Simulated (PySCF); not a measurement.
Which level of theory gave which numbers?

Compound: GeCl(NCO)3, C₃ClGeN₃O₃.
InChI=1S/C3ClGeN3O3/c4-5(6-1-9,7-2-10)8-3-11

The closed-shell ground state was solved 3 times with PySCF (density fitting, gas phase), always in the pcSseg-1 (pcSseg-2 on Ge) basis (240 functions), with these functionals: B3LYP, PBE and PBE0. Geometry: PBE0-D3(BJ)/def2-SVP, one conformer, isolated molecule. The calculation is non-relativistic and has no spin–orbit coupling, an omission that weighs most on germanium.

```json
{"row": "P", "total energy (Eh)": "-3040.6134", "HOMO (eV)": "-9.27", "LUMO (eV)": "-1.68", "dipole (D)": "0.22"}
{"row": "Q", "total energy (Eh)": "-3040.5684", "HOMO (eV)": "-7.81", "LUMO (eV)": "-2.62", "dipole (D)": "0.17"}
{"row": "R", "total energy (Eh)": "-3041.6434", "HOMO (eV)": "-8.98", "LUMO (eV)": "-1.94", "dipole (D)": "0.21"}
```

Which functional belongs to which row?

P = PBE0, Q = PBE, R = B3LYP. By rising HOMO–LUMO gap: PBE (GGA) 5.19 eV; B3LYP (global hybrid, 20 % exact exchange) 7.04 eV; PBE0 (global hybrid, 25 % exact exchange) 7.59 eV. Total energies of different functionals aren't bounds to one another; each is stationary for its own functional.

Wall times with 11 atoms in the input: B3LYP/pcSseg-1 Ge:pcSseg-2 NMR shielding, 2 min; PBE/pcSseg-1 Ge:pcSseg-2 NMR shielding, 2.8 min; PBE0/pcSseg-1 Ge:pcSseg-2 NMR shielding, 3 min. They ran on one thread of Intel Xeon at 2.5 GHz. Each time covers all that its run computed. The hosts were shared, so the times are rough.
